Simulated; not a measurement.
All-electron atom: H I in 1s1. Calculated with a radial shooting solver on a logarithmic mesh with Libxc functionals: non-relativistic Kohn-Sham, r2SCAN, spin-polarised, spherical densities, point nucleus; open shells are filled with parallel spins first; meta-GGA in the generalised Kohn-Sham scheme.

Normalised radial functions P(r) = r R(r), r in bohr:

```
   r/bohr * 1s up (the largest magnitude, 0.73, reaches the edge; | marks zero)
  0.08535 |           *
   0.1076 |              *
   0.1347 |                 *
   0.1698 |                     *
   0.2125 |                         *
   0.2658 |                              *
   0.3352 |                                   *
   0.4194 |                                         *
   0.5289 |                                              *
   0.6617 |                                                  *
   0.8345 |                                                     *
    1.044 |                                                      *
    1.306 |                                                    *
    1.647 |                                              *
    2.061 |                                      *
    2.599 |                            *
    3.251 |                  *
      4.1 |          *
     5.13 |    *
```

1s up: eigenvalue -8.026 eV, 0 radial nodes, <r> = 1.52 bohr, 90 % of the charge inside 2.71 bohr.

Time and hardware: the run behind this needed 0.03 s of wall time on one thread (processor not recorded).
